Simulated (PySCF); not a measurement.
N2O, triplet, geometry from GFN2-xTB (a higher spin typed on purpose: for a closed-shell molecule this is an excited state); LC-WPBE/def2-SVP, TDA in PySCF.

Starting point, a job that works:

The PySCF input:
```python
from pyscf import gto, scf, dft, tdscf

mol = gto.Mole()
mol.atom = '''
    N    -1.11073356   -0.21234383    0.02998486
    N    -0.06984713    0.37123368   -0.09875693
    O     1.03300810   -0.13902863    0.06017555
'''
mol.basis = 'def2-svp'
mol.spin = 2
mol.verbose = 4
mol.build()

mf = dft.UKS(mol)
mf.xc = 'lc_wpbe'
mf.kernel()
td = mf.TDA()
td.nstates = 5
td.kernel()
td.analyze()
```

It converges to -184.28931 Eh.

Edit:
```diff
 '''
-mol.basis = 'def2-svp'
+mol.basis = 'sto-3g'
 mol.spin = 2
```

Question: What does the program do after this edit?

Answer: A minimal basis was used for excited states. The run ends without an error and gives excitation energies of 1.03, 3.33, 4.46, 4.55, 5.86 eV, where the correct input gives 1.02, 3.60, 4.19, 4.74, 5.41 eV.

Edit:
```diff
 td = mf.TDA()
-td.nstates = 5
+td.nstate = 5
 td.kernel()
```

Question: What does the program do after this edit?

Answer: td.nstate is no attribute, so the default of three states ran. The run ends without an error and gives excitation energies of 1.02, 3.60, 4.19 eV, where the correct input gives 1.02, 3.60, 4.19, 4.74, 5.41 eV.

Edit:
```diff
 mf.kernel()
-td = mf.TDA()
+td = mf.TDDFT_TDA()
 td.nstates = 5
```

Question: What happens when this is run?

Answer: The class name is misspelt. The run stops with an error: `AttributeError: 'UKS' object has no attribute 'TDDFT_TDA'`.
